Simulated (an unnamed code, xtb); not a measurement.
## Two structures of C2H10AlBGe

Structure a is `B[CH2][Al]([CH3])[GeH3]`, a singlet and structure b is a singlet given by its coordinates. Both are isolated molecules in the gas phase, relaxed with B3LYP-D3(BJ)/def2-SVP; the shapes shown needn't be the lowest conformers.

a (Å):

```xyz
15

C    -0.7783    1.5087    0.1205
C     0.6830   -1.4284   -0.7988
Al   -0.5839   -0.4681    0.3420
B    -2.0559    1.6435   -0.6864
Ge   -1.8736   -1.5863    2.1420
H    -2.0296    1.6379   -1.8976
H    -3.1369    1.6508   -0.1408
H    -0.8323    1.8417    1.1714
H     0.1623    1.7981   -0.3755
H     1.7014   -1.3491   -0.3740
H     0.4564   -2.5038   -0.8832
H     0.7271   -0.9986   -1.8140
H    -3.1183   -2.3122    1.5684
H    -1.0609   -2.6720    2.8914
H    -2.4029   -0.6054    3.2162
```

b (Å):

| atom | x (Å) | y (Å) | z (Å) |
| --- | --- | --- | --- |
| C | 0.7180 | 0.7121 | 1.4722 |
| C | -0.5972 | -2.3949 | 1.4949 |
| Al | 0.8243 | -1.1987 | 0.8822 |
| B | 2.1368 | 1.1747 | 1.7305 |
| Ge | -0.1508 | 1.2135 | -0.2257 |
| H | 2.9133 | 1.3437 | 0.8162 |
| H | 2.5458 | 1.3239 | 2.8608 |
| H | 0.0107 | 0.7521 | 2.3144 |
| H | -1.5700 | 1.7624 | -0.0034 |
| H | 0.7055 | 2.1267 | -1.1133 |
| H | -0.3257 | -0.1414 | -1.0185 |
| H | 2.0458 | -1.6634 | -0.0074 |
| H | -1.5467 | -1.8612 | 1.6664 |
| H | -0.7861 | -3.2166 | 0.7848 |
| H | -0.3123 | -2.8593 | 2.4567 |

Close contacts (Å): C1–Al3 2.00, C1–B4 1.51, C1–Ge5 1.97, C2–Al3 1.96, Al3–Ge5 2.83, C1–H8 1.10, C2–H13 1.10, C2–H14 1.10, C2–H15 1.11, Al3–H12 1.58, B4–H6 1.21, B4–H7 1.21, Ge5–H9 1.54, Ge5–H10 1.53, Ge5–H11 1.58.

Q: Estimate E(b) − E(a) at the level CCSD(T)/def2-SVP + ΔMP2/def2-TZVPP.

A: Calculated at CCSD(T)/def2-SVP + ΔMP2/def2-TZVPP: E(b) − E(a) = +4.8 kcal/mol, so structure a lies lower.

How the difference moves with the method:

```csv
level,geometry,E(b) − E(a) (kcal/mol),departure from the last row (kcal/mol),"job, with rough time for the two"
B3LYP-D3(BJ)/def2-SVP,B3LYP-D3(BJ)/def2-SVP,+7.1,+2.3,"optimisation, 9.5 min"
HF/def2-SVP,B3LYP-D3(BJ)/def2-SVP,+7.1,+2.3,part of the CCSD(T) run
MP2/def2-SVP,B3LYP-D3(BJ)/def2-SVP,+4.8,0.0,part of the CCSD(T) run
CCSD(T)/def2-SVP,B3LYP-D3(BJ)/def2-SVP,+6.0,+1.2,single point
CCSD(T)/def2-SVP + ΔMP2/def2-TZVPP,B3LYP-D3(BJ)/def2-SVP,+4.8,,"single point, 2.6 min"
```

None of the levels shown reverses the order. The largest departure from CCSD(T)/def2-SVP + ΔMP2/def2-TZVPP is that of B3LYP-D3(BJ)/def2-SVP, 2.3 kcal/mol. A small imaginary or near-zero mode remains, so no thermal terms are given. Levels run at GFN2-xTB geometries aren't shown. The last row adds to CCSD(T) the change of the MP2 difference between the two basis sets, here −1.2 kcal/mol.

The correlated steps freeze 17 core orbitals; the filled d shell of Ge is correlated, in a basis made for valence electrons. Run with the unnamed code, xtb 6.7.1; the last row on 2 threads of AMD EPYC 7R43 64-Core Processor (Zen 3) on a shared host.
